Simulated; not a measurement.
Reaction (formal exchange of groups at the Si–S bond): `F[Si](F)(S)Cl` + `C=C(Cl)Br` → `F[Si](F)(Cl)Br` + `C=C(S)Cl`

Calculated with an electronic-structure code (gas phase, PBE0-D4/def2-TZVP geometries, no zero-point term in ΔE). CCSD(T)/CBS adds triple-zeta CCSD(T) − MP2 to the extrapolated MP2 energy (def2 sets, frozen cores). Functionals use def2-TZVPP. For Br outer-core shells are correlated without core-valence functions, which leaves a few kJ/mol of doubt a bond. Scalar relativity is left out up to krypton. One conformer a species, not always the lowest.

```tsv
species	PBE-D4 energy (Eh)
`F[Si](F)(S)Cl`	-1347.83634
`C=C(Cl)Br`	-3111.11602
`F[Si](F)(Cl)Br`	-3522.98585
`C=C(S)Cl`	-935.98288
```

(1) Work out ΔE.

Largest T1 diagnostic among the species: 0.011.

Results:

(1) ΔE = (-3522.98585) + (-935.98288) − (-1347.83634) − (-3111.11602) = -0.01637 Eh = -0.45 eV. CCSD(T)/CBS gives -0.50 eV.

From BLYP to BHLYP (50 % exact exchange), in def2-TZVPP and without D4, ΔE moves by −0.08 eV. In def2-TZVPP, CCSD(T) changes the Hartree–Fock value by +0.11 eV (the triples alone add +0.01 eV) and MP2 changes it by +0.09 eV.

Wall times of runs on species here (5 to 7 atoms): PBE-D4/def2-TZVPP single point (4 runs), 1.3 to 2.1 s each; PBE0-D4/def2-TZVP vibrational analysis (4 runs), 50 to 86 s each. They ran on 2 to 4 threads of Arm Neoverse V1 or Arm Neoverse V2 (where recorded). Some hosts were shared with other jobs. The program was a development build.
